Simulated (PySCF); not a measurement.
CF2, singlet, at a GFN2-xTB geometry.

The PySCF input:
```python
from pyscf import gto, scf, dft

mol = gto.Mole()
mol.atom = '''
    F    -1.02933801   -0.22870680    0.03405471
    C    -0.01684584    0.58931167    0.03468448
    F     1.04056857   -0.16416765   -0.05717770
'''
mol.basis = '3-21g'
mol.verbose = 4
mol.symmetry = True
mol.build()

mf = dft.RKS(mol)
mf.xc = 'tpss'
mf.kernel()
mf.analyze()
```

Question: Give the HOMO-LUMO gap at the level TPSS/3-21G (PySCF).

Answer: 3.73 eV

Question: Estimate the HOMO energy that TPSS/3-21G returns for this input.

Answer: -6.46 eV

Question: Give the nuclear repulsion energy at the level TPSS/3-21G.

Answer: 64.5844 Eh

Question: Estimate the dipole moment that TPSS/3-21G returns for this input.

Answer: 0.89 D

Question: Give the number of basis functions at the level TPSS/3-21G.

Answer: 27

Question: Give the total energy at the level TPSS/3-21G.

Answer: -236.4139 Eh
